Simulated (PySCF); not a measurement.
## Working out the ionisation energy of Lr

Lr [Rn] 5f14 7s2 7p1 (2P) → Lr⁺ [Rn] 5f14 7s2 (1S). Computed with PySCF 2.14 in cc-pVDZ-X2C, with scalar relativity by spin-free X2C-1e. Frozen: [Kr] 4d10 4f14. Energies in hartree (1 hartree = 27.21139 eV):

```tsv
part	Lr (lower)	Lr⁺ (upper)
UHF	-37522.136297	-37521.996310
MP2 opposite-spin	-0.851886	-0.850950
MP2 same-spin	-0.546792	-0.546381
```

What does Hartree-Fock give?

(-37521.996310) − (-37522.136297) = 0.139987 hartree = 3.809 eV.

What do MP2 and SCS-MP2 (6/5 opposite-spin, 1/3 same-spin) give?

The opposite-spin parts differ by 0.025 eV and the same-spin parts by 0.011 eV. MP2: 3.809 + (0.025) + (0.011) = 3.845 eV. SCS-MP2: 3.809 + 1.2 × (0.025) + (0.011)/3 = 3.843 eV.

A first-order spin-orbit estimate adds 0.507 eV to MP2 (valence and next inner shell), giving 4.352 eV against 4.96 ± 0.05 eV (measured; NIST Atomic Spectra Database, ionization energies).

A double-zeta basis recovers only part of the correlation energy.

What remains against the reference includes basis incompleteness, the frozen core and correlation beyond second order.
